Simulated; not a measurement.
A set of 12 reactions (ligand exchange), with CCSD(T)/CBS values in kJ/mol:

| reaction | ΔE |
| --- | --- |
| `CO[Si](C)(O)Br` + `O[SiH3]` → `C[Si](O)(Br)O[SiH3]` + CH₃OH | -18.2 |
| `[CH3][Al]([NH2])[SH]` + `O[SiH3]` → `[NH2][Al]([SH])[O][SiH3]` + CH₄ | -163.3 |
| `N[Si@H](F)S[Si@@H](N)O` + `N[SiH](O)O` → `N[Si@H](O)O[Si@@H](N)O` + `N[SiH](F)S` | -58.7 |
| `[F][Ti]([F])([Cl])[I]` + CH₃SH → `C[S][Ti]([F])([F])[Cl]` + HI | 37.8 |
| `C=C=C([SiH3])[SiH3]` + `C=CS` → `C=CS[SiH3]` + `C=C=C[SiH3]` | -36.1 |
| `CB(N)O` + H–F → `CB(N)F` + H₂O | -23.9 |
| `[OH][Hf]([OH])([OH])[F]` + H₂S → `[OH][Hf]([OH])([OH])[SH]` + H–F | 77.7 |
| `[SH][Ti]([Cl])([Cl])[Cl]` + CH₃OH → `C[O][Ti]([SH])([Cl])[Cl]` + HCl | -10.9 |
| `C[O][In]([CH3])[SH]` + H₂S → `C[O][In]([SH])[SH]` + CH₄ | -105.2 |
| `[NH2][Sn][NH2]` + H–F → `[NH2][Sn][F]` + NH₃ | -75.9 |
| `O[Si](O)(F)Cl` + HCl → `O[Si](O)(Cl)Cl` + H–F | 50.7 |
| `CS[SiH](F)S` + NH₃ → `CS[SiH](N)F` + H₂S | -6.0 |

Isolated molecules relaxed with PBE0-D4/def2-TZVP; ΔE leaves out vibrations. CCSD(T)/CBS adds triple-zeta CCSD(T) − MP2 to the extrapolated MP2 energy (def2 sets, frozen cores). This one scheme is used for every species. DFT in def2-TZVPP. B3LYP here is the variant with VWN-RPA as its local correlation; programs differ in this. Elements past krypton have def2 core potentials. For Br, Hf, I, In, Sn, Ti outer-core shells are correlated without core-valence functions, which leaves a few kJ/mol of doubt a bond. Scalar relativity is left out up to krypton. One conformer a species, not always the lowest.

Question: Give the mean, mean absolute and largest difference (level minus CCSD(T)/CBS, kJ/mol) for: PBE-D4, r2SCAN-D4, B3LYP-D4, B2PLYP, r2SCAN, PBE0, B3LYP, MP2/def2-TZVPP, CCSD(T)/def2-TZVPP, MP2/def2-QZVPP, SCS-MP2/def2-QZVPP, HF/CBS(def2), MP2/CBS(def2), CCSD/CBS(def2). (Best estimate.)

Answer: Computed: 
```
             level  mean  mean absolute  largest
            PBE-D4   2.8            5.9     20.6
         r2SCAN-D4   0.4            3.7    -10.2
          B3LYP-D4  -0.7            3.4     11.2
            B2PLYP   0.2            4.4     11.3
            r2SCAN   0.6            4.1    -11.0
              PBE0   1.9            4.1     10.1
             B3LYP  -0.3            5.9     17.5
    MP2/def2-TZVPP   1.5            3.1      7.2
CCSD(T)/def2-TZVPP   0.2            2.6     -6.8
    MP2/def2-QZVPP   1.4            3.5      7.4
SCS-MP2/def2-QZVPP   0.1            2.5     -6.1
      HF/CBS(def2)  -4.7           13.9    -33.7
     MP2/CBS(def2)   1.3            4.1      8.0
    CCSD/CBS(def2)  -0.9            2.3     -6.4
```

The largest T1 diagnostic in the set is 0.026, for `[SH][Ti]([Cl])([Cl])[Cl]` (customary mark 0.02).

CCSD(T)/CBS is a level of theory with its own doubt, and the functionals carry their triple-zeta basis error, so these figures describe this set and don't rank the functionals.

Wall-clock times of runs on species here (2 to 15 atoms): PBE-D4/def2-TZVPP single point (38 runs), 0.2 to 17 s each on 2 to 4 threads, plus one NVIDIA H100 GPU for 7 of the runs; r2SCAN-D4/def2-TZVPP single point (38 runs), 0.45 to 18 s each on 2 to 4 threads, plus one NVIDIA H100 GPU for 7 of the runs; CCSD(T)/def2-QZVPP single point (15 runs), 0.75 s to 5.6 min each on 2 to 4 threads, plus one NVIDIA H100 GPU for 5 of the runs; PBE0-D4/def2-TZVP vibrational analysis (31 runs), 0.8 s to 3.9 min each on 2 to 4 threads, plus one NVIDIA H100 GPU for 2 of the runs. They ran on various AMD EPYC, Arm Neoverse and Intel Xeon processors (where recorded). Some hosts and some GPUs were shared, and the program was a development build.
